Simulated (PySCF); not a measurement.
Isomers of C9H9FO2, mass 168.059 u with the commonest isotopes. Level of theory: PBE0-D3(BJ)/def2-SVP geometry optimisation, gas phase in PySCF. One conformer each, none proved a minimum here; rigid rotors.

**Question.** Order these by rotational constant A, smallest first.
A. `[CH3:1][CH2:2][O:3][C:4](=[O:5])[c:6]1[cH:7][cH:8][cH:9][c:10]([F:11])[cH:12]1` with C1–C2–O3–C4 179°, C2–O3–C4–O5 0°, O3–C4–C6–C7 -179°
B. `[CH3:1][CH2:2][O:3][C:4](=[O:5])[c:6]1[cH:7][cH:8][c:9]([F:10])[cH:11][cH:12]1` with C1–C2–O3–C4 179°, C2–O3–C4–O5 0°, O3–C4–C6–C7 180°
C. `[CH3:1][CH2:2][O:3][C:4](=[O:5])[c:6]1[cH:7][cH:8][cH:9][cH:10][c:11]1[F:12]` with C1–C2–O3–C4 83°, C2–O3–C4–O5 1°, O3–C4–C6–C7 179°

**Answer.** A (1721 MHz), C (2010 MHz), B (2614 MHz).

**Question.** Order these by radius of gyration √(Σ m r²/M), smallest first.
A. `[CH3:1][CH2:2][O:3][C:4](=[O:5])[c:6]1[cH:7][cH:8][c:9]([F:10])[cH:11][cH:12]1` with C1–C2–O3–C4 179°, C2–O3–C4–O5 0°, O3–C4–C6–C7 180°
B. `[CH3:1][CH2:2][O:3][C:4](=[O:5])[c:6]1[cH:7][cH:8][cH:9][cH:10][c:11]1[F:12]` with C1–C2–O3–C4 83°, C2–O3–C4–O5 1°, O3–C4–C6–C7 179°
C. `[CH3:1][CH2:2][O:3][C:4](=[O:5])[c:6]1[cH:7][cH:8][cH:9][c:10]([F:11])[cH:12]1` with C1–C2–O3–C4 179°, C2–O3–C4–O5 0°, O3–C4–C6–C7 -179°

**Answer.** B (2.523 Å), C (2.717 Å), A (2.841 Å).

**Question.** Order these by rotational constant B, largest first.
A. `[CH3:1][CH2:2][O:3][C:4](=[O:5])[c:6]1[cH:7][cH:8][c:9]([F:10])[cH:11][cH:12]1` with C1–C2–O3–C4 179°, C2–O3–C4–O5 0°, O3–C4–C6–C7 180°
B. `[CH3:1][CH2:2][O:3][C:4](=[O:5])[c:6]1[cH:7][cH:8][cH:9][cH:10][c:11]1[F:12]` with C1–C2–O3–C4 83°, C2–O3–C4–O5 1°, O3–C4–C6–C7 179°
C. `[CH3:1][CH2:2][O:3][C:4](=[O:5])[c:6]1[cH:7][cH:8][cH:9][c:10]([F:11])[cH:12]1` with C1–C2–O3–C4 179°, C2–O3–C4–O5 0°, O3–C4–C6–C7 -179°

**Answer.** B (599.8 MHz), C (531.9 MHz), A (433.5 MHz).

```csv
SMILES,point group,Ia (u·Å²),Ib (u·Å²),Ic (u·Å²),κ,μa (D),μb (D),μc (D)
CCOC(=O)c1ccccc1F,C1,251.41,842.63,1045.32,-0.85,0.91,0.76,0.31
CCOC(=O)c1ccc(F)cc1,–,193.37,1165.85,1352.85,-0.95,1.06,1.66,0.01
CCOC(=O)c1cccc(F)c1,Cs,293.72,950.12,1237.47,-0.81,0.27,0.68,0.02
```

Timing: 3 timed runs behind this (PBE0-D3(BJ)/def2-SVP geometry optimisation; inputs of 21 atoms) took 2.1 to 8.4 min of wall time each, on 1 to 2 threads of AMD EPYC or AMD EPYC 9R14 (where recorded). Some hosts were shared with other jobs, which can slow a run.
